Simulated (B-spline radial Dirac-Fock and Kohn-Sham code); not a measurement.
## Radiative decay of the M3 hole in Rn⁺

System: Rn⁺, [Xe] 4f14 5d10 6s2 6p5.

These are calculated numbers from an atomic code on a B-spline grid; the model is one-electron (LDA, Dirac) transition rates at Dirac-Fock energies.

```tsv
line	multipole	energy (eV)	width (meV)	share (%)
M3-M4	E1	522.2	0.141	0.156
M3-M5	E1	650.1	2.58	2.86
M3-N1	E1	2438.3	13.7	15.2
M3-N2	E2	2582.0	0.0419	0.0464
M3-N3	E2	2739.3	0.0352	0.0389
M3-N4	E1	2971.8	6.80	7.53
Mγ (M3-N5)	E1	3001.1	52.0	57.5
M3-N6	E2	3306.8	0.105	0.116
M3-N7	E2	3313.6	0.620	0.686
M3-O1	E1	3321.0	3.23	3.57
M3-O4	E1	3487.9	1.21	1.34
M3-O5	E1	3492.4	9.34	10.3
M3-P1	E1	3516.8	0.572	0.632
```

The listed lines hold 100.0 % of the radiative rate. The radiative width is 0.0904 eV in the length form and 0.0897 eV in the velocity form; the two differ because the transition energies are not eigenvalue differences of the potential that gave the orbitals.
